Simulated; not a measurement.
Species: Rb12+. Configuration: [Ar] 3d7. All-electron calculation, scalar-relativistic Kohn-Sham, LDA (Slater exchange, Perdew-Wang correlation), spin-polarised, spherical densities, point nucleus; open shells are filled with parallel spins first (spin-orbit coupling, left out, can overturn this in heavy ions). Program: a radial shooting solver on a logarithmic mesh with Libxc functionals.

Local quantities along the radius. ELF = 1/(1 + alpha^2) is the electron localisation function; alpha = (tau - tau_W)/tau_unif compares the Pauli kinetic energy density with that of the uniform gas (summed over spins). tau is taken from the large components.

```
   r/bohr * ELF (the largest magnitude, 1, reaches the edge; | marks zero)
 0.002865 |                                                      *
 0.003672 |                                                      *
 0.004705 |                                                      *
 0.006029 |                                                      *
 0.007788 |                                                      *
 0.009981 |                                                      *
  0.01279 |                                                      *
  0.01639 |                                                      *
    0.021 |                                                     *
  0.02691 |                                                   *
  0.03449 |                                            *
   0.0442 |                             *
  0.05664 |                 *
  0.07258 |                  *
    0.093 |                               *
   0.1192 |                                         *
    0.154 |                                         *
   0.1973 |                          *
   0.2528 |             *
    0.324 |                        *
   0.4151 |                                        *
    0.532 |                                           *
   0.6817 |                                    *
   0.8736 |                 *
    1.119 |  *
    1.435 *
    1.838 *
```

On this mesh the ELF has minima near r = 0.064, 0.25 bohr, which separate the shells, and maxima near 0.14 (0.79), 0.53 (0.79).

The run behind this took 0.19 s of wall time on one thread (processor not recorded).
